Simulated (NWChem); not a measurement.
```tsv
	SMILES	formula	geometry optimised at
A	C/C(Cl)=C\F	C3H4ClF	PBE0/def2-SVP
B	C[SiH2][SiH3]	CH8Si2	PBE0/def2-SVP
C	O([Si@H](O)Cl)C	CH5ClO2Si	PBE-D3(BJ)/def2-SVP
D	[NH2][Sn][Cl]	SnNH2Cl, singlet	PBE-D3(BJ)/def2-SVP
```

### Question
Rank by dipole moment, lowest first, as NWChem gives it at B3LYP/def2-SVP; def2 core potentials past Kr. Flexible species stand in one conformer each, which need not be the lowest.

### Answer
A (0.41 D), B (0.91 D), C (1.73 D), D (3.20 D)
